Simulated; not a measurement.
[OsCp(C5H4OMe)]+ (C11H12OOs⁺). The state is a doublet with charge 1. Geometry r2SCAN-D4/def2-SVP; atoms count from 1.

```xyz
25

C    -2.718    0.242    0.543
C    -1.997    1.115    1.430
C    -1.148    0.293    2.237
C    -1.300   -1.074    1.839
C    -2.288   -1.108    0.796
C     1.476    0.498   -0.949
C     3.494    0.041    0.199
C     0.430    1.365   -1.438
C    -0.539    0.524   -2.085
C    -0.157   -0.847   -1.882
C     1.065   -0.874   -1.119
O     2.522    0.971   -0.308
Os   -0.582    0.068    0.048
H    -3.471    0.554   -0.182
H    -2.111    2.197    1.505
H    -0.444    0.660    2.989
H    -0.799   -1.936    2.280
H    -2.658   -2.006    0.297
H     3.032   -0.615    0.954
H     4.278    0.649    0.660
H     3.913   -0.554   -0.627
H     0.465    2.454   -1.435
H    -1.408    0.875   -2.642
H    -0.680   -1.725   -2.262
H     1.628   -1.766   -0.848
```

In the def2 sets Os takes a core potential; there is no spin–orbit coupling. Single mean-field runs in def2-TZVP are fitted with def2-universal-jkfit. Another isomer (doublet) lies 0.14 eV lower at PBE0-D4/def2-TZVP; other spin states weren't run for this one.

Question: Estimate the Mulliken populations from the PBE0/def2-TZVP orbitals of the program.

Answer: 
```json
{"atom": "C1", "charge (e)": "-0.16", "spin (α − β)": "-0.01", "d electrons": "–"}
{"atom": "C2", "charge (e)": "-0.16", "spin (α − β)": "-0.03", "d electrons": "–"}
{"atom": "C3", "charge (e)": "-0.12", "spin (α − β)": "0.11", "d electrons": "–"}
{"atom": "C4", "charge (e)": "-0.15", "spin (α − β)": "-0.03", "d electrons": "–"}
{"atom": "C5", "charge (e)": "-0.18", "spin (α − β)": "-0.01", "d electrons": "–"}
{"atom": "C6", "charge (e)": "0.27", "spin (α − β)": "0.11", "d electrons": "–"}
{"atom": "C7", "charge (e)": "-0.27", "spin (α − β)": "-0.01", "d electrons": "–"}
{"atom": "C8", "charge (e)": "-0.22", "spin (α − β)": "-0.04", "d electrons": "–"}
{"atom": "C9", "charge (e)": "-0.17", "spin (α − β)": "0.01", "d electrons": "–"}
{"atom": "C10", "charge (e)": "-0.18", "spin (α − β)": "0.00", "d electrons": "–"}
{"atom": "C11", "charge (e)": "-0.27", "spin (α − β)": "-0.04", "d electrons": "–"}
{"atom": "O12", "charge (e)": "-0.18", "spin (α − β)": "0.07", "d electrons": "–"}
{"atom": "Os13", "charge (e)": "0.63", "spin (α − β)": "0.84", "d electrons": "6.24"}
{"atom": "H14", "charge (e)": "0.18", "spin (α − β)": "0.00", "d electrons": "–"}
{"atom": "H15", "charge (e)": "0.18", "spin (α − β)": "0.00", "d electrons": "–"}
{"atom": "H16", "charge (e)": "0.18", "spin (α − β)": "0.00", "d electrons": "–"}
{"atom": "H17", "charge (e)": "0.18", "spin (α − β)": "0.00", "d electrons": "–"}
{"atom": "H18", "charge (e)": "0.18", "spin (α − β)": "0.00", "d electrons": "–"}
{"atom": "H19", "charge (e)": "0.15", "spin (α − β)": "0.01", "d electrons": "–"}
{"atom": "H20", "charge (e)": "0.19", "spin (α − β)": "0.00", "d electrons": "–"}
{"atom": "H21", "charge (e)": "0.17", "spin (α − β)": "0.00", "d electrons": "–"}
{"atom": "H22", "charge (e)": "0.19", "spin (α − β)": "0.00", "d electrons": "–"}
{"atom": "H23", "charge (e)": "0.18", "spin (α − β)": "0.00", "d electrons": "–"}
{"atom": "H24", "charge (e)": "0.19", "spin (α − β)": "0.00", "d electrons": "–"}
{"atom": "H25", "charge (e)": "0.19", "spin (α − β)": "0.00", "d electrons": "–"}
```
Mulliken values depend strongly on the basis.

Question: Where does the spin sit?

Answer: Summed by element: C 0.08, O 0.07, Os 0.84, H 0.02, of 1 unpaired in all. Largest on single atoms: Os13 0.84, C3 0.11, C6 0.11.

Question: And the Mayer bond orders between heavy atoms (over 0.3)?

Answer: C1–Os13 0.46 (2.20 Å); C2–Os13 0.48 (2.24 Å); C3–Os13 0.45 (2.27 Å); C4–Os13 0.47 (2.24 Å); C5–Os13 0.47 (2.20 Å); C6–Os13 0.33 (2.33 Å); C8–Os13 0.52 (2.22 Å); C9–Os13 0.50 (2.18 Å); C10–Os13 0.50 (2.18 Å); C11–Os13 0.52 (2.23 Å); C1–C2 1.18 (1.44 Å); C1–C5 1.18 (1.44 Å); C2–C3 1.21 (1.43 Å); C3–C4 1.20 (1.43 Å); C4–C5 1.18 (1.44 Å); C6–C8 1.11 (1.44 Å); C6–C11 1.11 (1.44 Å); C6–O12 1.25 (1.31 Å); C7–O12 0.88 (1.44 Å); C8–C9 1.14 (1.44 Å); C9–C10 1.18 (1.44 Å); C10–C11 1.13 (1.44 Å).
